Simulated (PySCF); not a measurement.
PySCF input (M06-2X/def2-TZVPD):

```python
from pyscf import gto, scf, dft

mol = gto.M(
    atom='''
    F    -1.24266727    0.45784557   -0.84355110
    C    -0.34057539    0.08116397    0.06912834
    F    -1.01240281   -0.28696499    1.16538175
    C     0.91024792    0.91430640    0.23464563
    C     1.56088113   -0.14473149   -0.23256775
    O     0.47768892   -1.01079204   -0.42950334
    H     1.12676465    1.90769370    0.57812612
    H     2.56403278   -0.46371582   -0.46581252
    ''',
    basis='def2-tzvpd',
    charge=0,
    spin=0,
    verbose=4,
)

mf = dft.RKS(mol, xc='m062x').density_fit(auxbasis='def2-universal-jkfit')
mf.grids.level = 4
mf.conv_tol = 1e-9
mf.max_cycle = 100
mf.max_memory = 1500
mf.kernel()
if not mf.converged:
    mf = mf.newton()
    mf.kernel(mf.make_rdm1())
mf.analyze()
```

Output:

```
PySCF version 2.14.0

[INPUT] verbose = 4
[INPUT] num. atoms = 8
[INPUT] num. electrons = 46
[INPUT] charge = 0
[INPUT] spin (= nelec alpha-beta = 2S) = 0
[INPUT] symmetry False subgroup None
[INPUT] Mole.unit = angstrom
[INPUT] Symbol           X                Y                Z      unit          X                Y                Z       unit  Magmom
[INPUT]  1 F     -1.242667270000   0.457845570000  -0.843551100000 AA   -2.348300804261   0.865202734645  -1.594080551076 Bohr   0.0
[INPUT]  2 C     -0.340575390000   0.081163970000   0.069128340000 AA   -0.643594211867   0.153377674482   0.130633630046 Bohr   0.0
[INPUT]  3 F     -1.012402810000  -0.286964990000   1.165381750000 AA   -1.913164038640  -0.542285238439   2.202252338066 Bohr   0.0
[INPUT]  4 C      0.910247920000   0.914306400000   0.234645630000 AA    1.720119274255   1.727788689937   0.443415977026 Bohr   0.0
[INPUT]  5 C      1.560881130000  -0.144731490000  -0.232567750000 AA    2.949637848702  -0.273502877700  -0.439489352906 Bohr   0.0
[INPUT]  6 O      0.477688920000  -1.010792040000  -0.429503340000 AA    0.902701231539  -1.910120124490  -0.811643682186 Bohr   0.0
[INPUT]  7 H      1.126764650000   1.907693700000   0.578126120000 AA    2.129276595341   3.605018622558   1.092500032257 Bohr   0.0
[INPUT]  8 H      2.564032780000  -0.463715820000  -0.465812520000 AA    4.845319728607  -0.876295899428  -0.880258088193 Bohr   0.0

nuclear repulsion = 243.222171338894
number of shells = 91
number of NR pGTOs = 343
number of NR cGTOs = 249
basis = def2-tzvpd
ecp = {}

******** <class 'pyscf.df.df_jk.DFRKS'> ********
method = DFRKS
initial guess = minao
damping factor = 0
level_shift factor = 0
DIIS = <class 'pyscf.scf.diis.CDIIS'>
diis_start_cycle = 1
diis_space = 8
diis_damp = 0
SCF conv_tol = 1e-09
SCF conv_tol_grad = None
SCF max_cycles = 100
direct_scf = False
XC library pyscf.dft.libxc version 7.1.2
    S. Lehtola, C. Steigemann, M. J. T. Oliveira, and M. A. L. Marques,  SoftwareX 7, 1–5 (2018)
XC functionals = m062x
    Y. Zhao and D. G. Truhlar,  Theor. Chem. Acc. 120, 215 (2008)
    Y. Zhao and D. G. Truhlar,  Theor. Chem. Acc. 120, 215 (2008)
radial grids:
    Treutler-Ahlrichs [JCP 102, 346 (1995); DOI:10.1063/1.469408] (M4) radial grids

becke partition: Becke, JCP 88, 2547 (1988); DOI:10.1063/1.454033
pruning grids: <function nwchem_prune>
grids dens level: 4
symmetrized grids: False
atomic radii adjust function: <function treutler_atomic_radii_adjust>
small_rho_cutoff = 0
Set gradient conv threshold to 3.16228e-05
Initial guess from minao.
tot grids = 203176
******** <class 'pyscf.df.df.DF'> ********
auxbasis = def2-universal-jkfit
init E= -391.59267321371
  HOMO = -0.274477664379049  LUMO = -0.0341186550081858  gap/eV = 6.54050
[...]
cycle= 10 E= -390.386604854728  delta_E= -7.38e-10  |g|= 2.11e-05  |ddm|= 0.00012
  HOMO = -0.329082349344343  LUMO = 0.00471060540149959  gap/eV = 9.08297
Extra cycle  E= -390.386604854735  delta_E= -7.28e-12  |g|= 2.57e-05  |ddm|= 4.13e-05
converged SCF energy = -390.386604854735
**** SCF Summaries ****
Total Energy =                        -390.386604854735424
Nuclear Repulsion Energy =             243.222171338893503
One-electron Energy =                -1019.610443939365837
Two-electron Energy =                  386.001667745736825
Two-electron Coulomb Energy =          432.395450402739300
DFT Exchange-Correlation Energy =      -46.393782657002482
HOMO-LUMO gap [eV] =                     9.082968942345522
**** MO energy ****
MO #1   energy= -25.2801970255084  occ= 2
MO #2   energy= -25.2801857048382  occ= 2
MO #3   energy= -19.6780978572335  occ= 2
MO #4   energy= -10.7817333475242  occ= 2
MO #5   energy= -10.6407144477615  occ= 2
MO #6   energy= -10.5692321199401  occ= 2
MO #7   energy= -1.44060199089268  occ= 2
MO #8   energy= -1.37143826115275  occ= 2
MO #9   energy= -1.23091397980926  occ= 2
MO #10  energy= -0.898917470786458 occ= 2
MO #11  energy= -0.809239239090264 occ= 2
MO #12  energy= -0.70588291139687  occ= 2
MO #13  energy= -0.680134953485478 occ= 2
MO #14  energy= -0.651441965221506 occ= 2
MO #15  energy= -0.63384965460536  occ= 2
MO #16  energy= -0.59076027273197  occ= 2
MO #17  energy= -0.554893269851207 occ= 2
MO #18  energy= -0.53078066668673  occ= 2
MO #19  energy= -0.517641133818265 occ= 2
MO #20  energy= -0.48881858986387  occ= 2
MO #21  energy= -0.480208162832292 occ= 2
MO #22  energy= -0.434905939437101 occ= 2
MO #23  energy= -0.329082349344343 occ= 2
MO #24  energy= 0.00471060540149959 occ= 0
MO #25  energy= 0.014987567779945  occ= 0
MO #26  energy= 0.0308255740919776 occ= 0
MO #27  energy= 0.0379649666105806 occ= 0
MO #28  energy= 0.0583282482764972 occ= 0
MO #29  energy= 0.0684399589625642 occ= 0
MO #30  energy= 0.0782866356397408 occ= 0
MO #31  energy= 0.0862035312109073 occ= 0
MO #32  energy= 0.101718054285885  occ= 0
MO #33  energy= 0.118503790543329  occ= 0
MO #34  energy= 0.122738262694315  occ= 0
MO #35  energy= 0.134031742258583  occ= 0
MO #36  energy= 0.138020850500126  occ= 0
MO #37  energy= 0.161131565169057  occ= 0
MO #38  energy= 0.164326106207967  occ= 0
MO #39  energy= 0.18114103680541   occ= 0
MO #40  energy= 0.192086988519566  occ= 0
MO #41  energy= 0.201338736787205  occ= 0
MO #42  energy= 0.214724335198462  occ= 0
MO #43  energy= 0.223828016262676  occ= 0
MO #44  energy= 0.238927612176764  occ= 0
MO #45  energy= 0.248260628360914  occ= 0
MO #46  energy= 0.251492991173626  occ= 0
MO #47  energy= 0.261490437703359  occ= 0
MO #48  energy= 0.264337736909817  occ= 0
MO #49  energy= 0.268610132761246  occ= 0
MO #50  energy= 0.281003617270795  occ= 0
MO #51  energy= 0.285094500799097  occ= 0
MO #52  energy= 0.290155919077552  occ= 0
MO #53  energy= 0.303297726728521  occ= 0
MO #54  energy= 0.314766421651411  occ= 0
MO #55  energy= 0.317527119726028  occ= 0
MO #56  energy= 0.332397675969755  occ= 0
MO #57  energy= 0.340705313759801  occ= 0
MO #58  energy= 0.366294558898294  occ= 0
MO #59  energy= 0.377656197547034  occ= 0
MO #60  energy= 0.382537267530678  occ= 0
MO #61  energy= 0.386033623708283  occ= 0
MO #62  energy= 0.396799885989812  occ= 0
MO #63  energy= 0.405404900374538  occ= 0
MO #64  energy= 0.419359706113696  occ= 0
MO #65  energy= 0.420406351977248  occ= 0
MO #66  energy= 0.438002618920798  occ= 0
MO #67  energy= 0.457530298083782  occ= 0
MO #68  energy= 0.500560827103217  occ= 0
MO #69  energy= 0.50526020885029   occ= 0
MO #70  energy= 0.51957466232335   occ= 0
MO #71  energy= 0.531851839015785  occ= 0
MO #72  energy= 0.552841363411964  occ= 0
MO #73  energy= 0.564792592746317  occ= 0
MO #74  energy= 0.57004919660587   occ= 0
MO #75  energy= 0.573400821446045  occ= 0
MO #76  energy= 0.585252157944888  occ= 0
MO #77  energy= 0.607614043472718  occ= 0
MO #78  energy= 0.607916902432981  occ= 0
MO #79  energy= 0.619821041034496  occ= 0
MO #80  energy= 0.621254610265681  occ= 0
MO #81  energy= 0.647799784621035  occ= 0
MO #82  energy= 0.659147026501324  occ= 0
MO #83  energy= 0.689729896450472  occ= 0
MO #84  energy= 0.703305939944162  occ= 0
MO #85  energy= 0.708677487054715  occ= 0
MO #86  energy= 0.734067283678898  occ= 0
MO #87  energy= 0.734472020465802  occ= 0
MO #88  energy= 0.739392442918657  occ= 0
MO #89  energy= 0.774590940714464  occ= 0
MO #90  energy= 0.779579510953844  occ= 0
MO #91  energy= 0.78414840299471   occ= 0
MO #92  energy= 0.801138504331764  occ= 0
MO #93  energy= 0.801634308040227  occ= 0
MO #94  energy= 0.829361441293822  occ= 0
MO #95  energy= 0.844831305964963  occ= 0
MO #96  energy= 0.853634844106374  occ= 0
MO #97  energy= 0.866850304870747  occ= 0
MO #98  energy= 0.894764146079027  occ= 0
MO #99  energy= 0.927942955113927  occ= 0
MO #100 energy= 0.937782824225088  occ= 0
MO #101 energy= 0.992046322270256  occ= 0
MO #102 energy= 1.01186209901911   occ= 0
MO #103 energy= 1.03858460266123   occ= 0
MO #104 energy= 1.05034956267953   occ= 0
MO #105 energy= 1.06573004278234   occ= 0
MO #106 energy= 1.0877352530872    occ= 0
MO #107 energy= 1.14371382596798   occ= 0
[...]
```
